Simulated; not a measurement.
Minus the highest occupied eigenvalue as an estimate of the ionisation energy, Si to Si13+. The LB94 potential has the -1/r tail that LDA and GGA lack but no energy functional. Calculated with a radial shooting solver on a logarithmic mesh with Libxc functionals: scalar-relativistic Kohn-Sham, LB94 model potential, spin-polarised, spherical densities, finite nucleus; open shells are filled with parallel spins first; Fermi nuclear charge, rms radius 3.1224 fm.

[
 {"species": "Si", "configuration": "[Ne] 3s2 3p2", "HOMO": "3p up", "-e(HOMO) (eV)": "7.892", "<r> (bohr)": "2.73", "IE, NIST (eV)": "8.152", "kind": "exp."},
 {"species": "Si+", "configuration": "[Ne] 3s2 3p1", "HOMO": "3p up", "-e(HOMO) (eV)": "16.127", "<r> (bohr)": "2.42", "IE, NIST (eV)": "16.346", "kind": "exp."},
 {"species": "Si2+", "configuration": "[Ne] 3s2", "HOMO": "3s", "-e(HOMO) (eV)": "34.031", "<r> (bohr)": "1.91", "IE, NIST (eV)": "33.493", "kind": "exp."},
 {"species": "Si3+", "configuration": "[Ne] 3s1", "HOMO": "3s up", "-e(HOMO) (eV)": "46.418", "<r> (bohr)": "1.80", "IE, NIST (eV)": "45.142", "kind": "exp."},
 {"species": "Si4+", "configuration": "[Ne]", "HOMO": "2p", "-e(HOMO) (eV)": "163.34", "<r> (bohr)": "0.530", "IE, NIST (eV)": "166.77", "kind": "exp."},
 {"species": "Si5+", "configuration": "[He] 2s2 2p5", "HOMO": "2p down", "-e(HOMO) (eV)": "202.06", "<r> (bohr)": "0.507", "IE, NIST (eV)": "205.28", "kind": "semi-emp."},
 {"species": "Si6+", "configuration": "[He] 2s2 2p4", "HOMO": "2p down", "-e(HOMO) (eV)": "242.99", "<r> (bohr)": "0.486", "IE, NIST (eV)": "246.57", "kind": "semi-emp."},
 {"species": "Si7+", "configuration": "[He] 2s2 2p3", "HOMO": "2p up", "-e(HOMO) (eV)": "297.69", "<r> (bohr)": "0.462", "IE, NIST (eV)": "303.59", "kind": "semi-emp."},
 {"species": "Si8+", "configuration": "[He] 2s2 2p2", "HOMO": "2p up", "-e(HOMO) (eV)": "345.58", "<r> (bohr)": "0.445", "IE, NIST (eV)": "351.3", "kind": "semi-emp."},
 {"species": "Si9+", "configuration": "[He] 2s2 2p1", "HOMO": "2p up", "-e(HOMO) (eV)": "395.40", "<r> (bohr)": "0.429", "IE, NIST (eV)": "401.38", "kind": "semi-emp."},
 {"species": "Si10+", "configuration": "[He] 2s2", "HOMO": "2s", "-e(HOMO) (eV)": "470.97", "<r> (bohr)": "0.480", "IE, NIST (eV)": "476.27", "kind": "semi-emp."},
 {"species": "Si11+", "configuration": "[He] 2s1", "HOMO": "2s up", "-e(HOMO) (eV)": "521.38", "<r> (bohr)": "0.470", "IE, NIST (eV)": "523.42", "kind": "theory"},
 {"species": "Si12+", "configuration": "[He]", "HOMO": "1s", "-e(HOMO) (eV)": "2410.4", "<r> (bohr)": "0.110", "IE, NIST (eV)": "2437.7", "kind": "theory"},
 {"species": "Si13+", "configuration": "1s1", "HOMO": "1s up", "-e(HOMO) (eV)": "2641.7", "<r> (bohr)": "0.107", "IE, NIST (eV)": "2673.2", "kind": "theory"}
]

Reference values: NIST Atomic Spectra Database (exp. = measured, semi-emp. = semi-empirical, theory = theoretical value adopted there). Open shells are spherical and high-spin; term and fine-structure splittings are not resolved.

Time and hardware: 14 timed runs behind this took 0.03 to 4.1 s of wall time each (median 0.08 s), on one thread (processor not recorded).
